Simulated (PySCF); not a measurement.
Work out the structure from these simulated measurements.

Formula: C6H10O3Si.

| Quantity | Value |
| --- | --- |
| Dipole | 0.53 D [wB97X-D/def2-SVPD] |
| 1H NMR | chemical shifts (computed TMS as zero) by class: 7.54 (1 H), 7.10 (1 H), 6.50 (1 H), 4.89 (1 H), 3.76 (6 H) ppm [GIAO CAM-B3LYP/pcSseg-1] |
| UV, first state | lowest singlet excitation: 5.91 eV (210 nm, f = 0.323) [TDDFT wB97X-D/def2-SVPD] |
| Polarisability | 104.2 au [wB97X-D/def2-SVPD] |
| Rotational structure | rotational constants A, B, C: 1.793, 0.795, 0.584 GHz [PBE0-D3(BJ)/def2-SVP] |
| 13C NMR | chemical shifts (computed TMS as zero) by class: 162.6 (1 C), 155.7 (1 C), 132.1 (1 C), 117.9 (1 C), 51.5 (2 C) ppm [GIAO CAM-B3LYP/pcSseg-1] |
| Valence photoelectron | vertical ionisation energy: 8.69 eV [ΔSCF wB97X-D/def2-SVPD] |

The electronic properties come from PySCF, for the isolated species, density fitting. Levels stand in brackets. Isolated species at its PBE0-D3(BJ)/def2-SVP geometry (one conformer only). NMR values are class means; diastereotopic atoms form classes of their own.

Task: What is the compound? Reason from the data.

Result: Numbering: `[CH3:1][O:2][SiH:3]([O:4][CH3:5])[c:6]1[cH:7][cH:8][cH:9][o:10]1`. Its formula, C6H10O3Si, gives 3 degrees of unsaturation: 1 ring and 2 π bonds in the structure found (Kekulé form). 6 carbons fall into 5 classes; from least to most shielded: substituted aromatic carbon [C6] (162.6 ppm), aromatic CH next to a ring oxygen [C9] (155.7 ppm), aromatic CH carbon [C7] (132.1 ppm), aromatic CH carbon [C8] (117.9 ppm), methoxy carbon [C1/C5] (51.5 ppm, 2 C). Hydrogen classes from least to most shielded: 1 H on an aromatic CH next to a ring oxygen, C9 (7.54 ppm), 1 H on an aromatic CH carbon, C7 (7.10 ppm), 1 H on an aromatic CH carbon, C8 (6.50 ppm), 1 H on an oxygen-bound silicon, Si3 (4.89 ppm), 6 H on 2 methoxy carbons, C1/C5 (3.76 ppm). The first electron is taken from the HOMO, whose largest Löwdin shares are 0.28 on the substituted aromatic carbon, 0.26 on the aromatic CH next to a ring oxygen and 0.14 on each of 2 atoms of one kind (aromatic CH carbon). The optimised geometry has point group C1 and is an asymmetric top. Structure: `c1(ccco1)[SiH](OC)OC`. The assignments are read from this structure; whether some other isomer fits the data as well wasn't checked.

Conformer computed: `[CH3:1][O:2][SiH:3]([O:4][CH3:5])[c:6]1[cH:7][cH:8][cH:9][o:10]1`: C1–O2–Si3–O4 -53°, O2–Si3–O4–C5 173°, O2–Si3–C6–C7 2°.

Wall time of the runs with 20 atoms in the input: CAM-B3LYP/pcSseg-1 NMR shielding, 1.9 min; TDDFT wB97X-D/def2-SVPD, 6.5 min; PBE0-D3(BJ)/def2-SVP geometry optimisation, 10 min. They ran on one thread of Arm Neoverse N1. Each time covers all that its run computed. The hosts were shared, so the times are rough.
